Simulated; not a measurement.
Reaction (silylene formation by 1,1-elimination): `O=C1C[SiH]1[SiH2]O` → `O=C1C[SiH2]1` + `O[SiH]`

Calculated with an electronic-structure code (gas phase, PBE0-D4/def2-TZVP geometries, no zero-point term in ΔE). CCSD(T)/CBS is the MP2 limit (def2-TZVPP, def2-QZVPP) plus CCSD(T) − MP2 in def2-TZVPP, frozen cores. This one scheme is used for every species. Functionals use def2-TZVPP. Each species was taken in one conformer, which may not be the lowest.

`O=C1C[SiH]1[SiH2]O`:

Z-matrix (Å, degrees):
```
C
C 1 1.490
Si 1 1.912 2 66.4
H 1 1.091 2 114.6 3 107.7
H 1 1.089 2 116.7 3 -117.5
O 2 1.190 1 138.2 3 172.7
Si 3 2.322 1 116.2 2 107.7
H 3 1.484 1 116.5 2 -102.8
O 7 1.651 3 108.3 1 89.1
H 7 1.490 3 110.3 1 -148.8
H 7 1.491 3 107.1 1 -31.6
H 9 0.959 7 118.0 3 176.6
```

`O=C1C[SiH2]1`:

Z-matrix (Å, degrees):
```
C
C 1 1.501
Si 1 1.896 2 66.1
H 1 1.089 2 117.5 3 -119.5
H 1 1.092 2 113.2 3 107.0
O 2 1.190 1 137.4 3 171.7
H 3 1.481 1 119.1 2 -105.1
H 3 1.481 1 116.6 2 111.7
```

`O[SiH]`:

```xyz
4

O    -0.099    0.146   -0.757
Si   -0.016    0.156    0.898
H    -0.448    0.956   -1.138
H     0.563   -1.258    0.996
```

| species | PBE0 energy (Eh) |
| --- | --- |
| `O=C1C[SiH]1[SiH2]O` | -808.84772 |
| `O=C1C[SiH2]1` | -443.03040 |
| `O[SiH]` | -365.74184 |

(1) Work out ΔE.

Largest T1 diagnostic among the species: 0.017.

## Answers

(1) ΔE = (-443.03040) + (-365.74184) − (-808.84772) = 0.07548 Eh = +47.4 kcal/mol. CCSD(T)/CBS gives +45.3 kcal/mol.

The D4 term adds +3.4 kcal/mol with B3LYP and +1.9 kcal/mol with PBE0; it sums over pairs of atoms, weighted by their polarisabilities, and B3LYP, whose exchange is more repulsive, gets the larger term. In def2-TZVPP, CCSD(T) changes the Hartree–Fock value by +2.7 kcal/mol (the triples alone add +0.8 kcal/mol) and MP2 changes it by +5.6 kcal/mol. From PBE to PBE0 (25 % exact exchange), in def2-TZVPP and without D4, ΔE moves by +2.5 kcal/mol.

B3LYP here is the variant with VWN-RPA as its local correlation; programs differ in this.

Wall-clock times of runs on species here (4 to 12 atoms): PBE0-D4/def2-TZVPP single point (3 runs), 0.3 to 3.5 s each on 2 to 4 threads; CCSD(T)/def2-QZVPP single point, 8.5 s on 4 threads; MP2/def2-QZVPP single point (2 runs), 18 to 27 s each on 2 to 4 threads; PBE0-D4/def2-TZVP relaxation (3 runs), 2.1 to 94 s each on 2 to 4 threads; CCSD(T)/def2-TZVPP single point (3 runs), 1 s to 4.5 min each on 2 to 4 threads; PBE0-D4/def2-TZVP vibrational analysis (2 runs), 6 s to 1.7 min each on 2 to 4 threads. They ran on Arm Neoverse V1 or Arm Neoverse V2. The hosts were shared, and the program was a development build.
